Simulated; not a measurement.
Values are calculated unless marked as measured or tabulated.
Ne8+, 2 electrons, occupied as 1s1.75 2p0.25 (fractional occupations, a model configuration).

Code: a radial shooting solver on a logarithmic mesh with Libxc functionals. Model: non-relativistic Kohn-Sham, r2SCAN, spin-polarised, spherical densities, point nucleus; open shells are filled with parallel spins first; meta-GGA in the generalised Kohn-Sham scheme.

Energy parts (hartree):
total: -85.52061
kinetic: 85.47902
electron-nucleus: -175.98319
Hartree: 10.26587
exchange-correlation: -5.28231

Orbitals (lengths in bohr, moments of r in powers of bohr):
\begin{tabular}{lrrr}
orbital & occ. & eigenvalue (hartree) & <r^4> \\ \hline
1s up & 1 & -42.93315 & 0.002628 \\
1s down & 0.75 & -42.53009 & 0.002651 \\
2p up & 0.25 & -8.88375 & 0.3037 \\
\end{tabular}

The highest occupied level is 2p up at -241.74 eV. Spin moment in Bohr magnetons: 0.5. Virial ratio -V/T = 2.00049. The electron density at the nucleus is 528.6 e/bohr^3.

The run behind this took 0.05 s of wall time on one thread (processor not recorded).
